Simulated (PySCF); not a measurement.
**Md⁷⁶⁺: ionisation energy**

Md⁷⁶⁺ [Ar] 3d7 (4F) → Md⁷⁷⁺ [Ar] 3d6 (5D), as a difference of total energies. Computed with PySCF 2.14 in an even-tempered Gaussian basis (16 s from 26 bohr⁻², ratio 2.5; 13 p from 34 bohr⁻², ratio 2.5; 7 d from 34 bohr⁻², ratio 2.5; 4 f from 130 bohr⁻², ratio 2.7; 3 g from 190 bohr⁻², ratio 2.7), with the spin-free X2C one-electron Hamiltonian (Gaussian nucleus). Correlated levels: outer shells: [Ne] frozen; virtual orbitals above 40 to 60 times the deepest correlated orbital energy dropped. The calculations carry no spin-orbit coupling.

| method | ionisation energy (eV) |
| --- | --- |
| UHF | 10134.6 |
| LDA | 10131.5 |
| PBE | 10133.9 |
| PBE0 | 10134.7 |
| r2SCAN | 10137.2 |
| B3LYP | 10135.0 |
| r2SCANh | 10137.1 |
| MP2 (outer shells) | 10135.8 |
| SCS-MP2 (outer shells) | 10136.0 |

Spin-orbit coupling is strong in these open shells (close to jj coupling). The scalar numbers leave it out and a first-order estimate fails, so it can dominate the gap to the real levels.

Breit and QED terms and the two-electron picture change are absent.

For comparison: 10020 ± 110 eV (theoretical estimate listed by NIST; NIST Atomic Spectra Database, ionization energies).
